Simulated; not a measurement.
Exchange energies: the exact (Fock) value of the Kohn-Sham orbitals and density-functional approximations, as 100 (|E| - |E exact|)/|E exact|, negative where the magnitude is too small. Species: Pt60+ [Ar]; Cd+ [Kr] 4d10 5s1; Eu [Xe] 4f7 6s2; No+ [Rn] 5f14 7s1; Lu3+ [Xe] 4f14. Method: non-relativistic Kohn-Sham, exchange-only B88, spin-polarised, spherical densities, point nucleus; computed with a radial shooting solver on a logarithmic mesh with Libxc functionals. Every spin shell is full or empty, so the densities are truly spherical. Functionals are evaluated on that one density, not self-consistently.

functional	Pt60+	Cd+	Eu	No+	Lu3+
exact (hartree)	-170.613	-148.609	-230.254	-511.572	-281.936
LDA	-6.35	-4.91	-4.20	-3.36	-3.82
RPBE	+0.05	-0.21	-0.08	-0.19	0.00
PW91	+0.09	+0.01	+0.17	+0.08	+0.26
AM05	-5.62	-4.57	-3.94	-3.20	-3.60
G96	+0.50	+0.36	+0.56	+0.52	+0.67
TPSS	+0.14	-0.25	-0.22	-0.45	-0.19
r2SCAN	-0.03	-0.08	-0.04	-0.21	+0.01
Tao-Mo	-0.41	-0.78	-0.69	-0.79	-0.63

Timing: 5 timed runs behind this needed 0.12 to 0.38 s of wall time each (median 0.3 s), on one thread (processor not recorded).
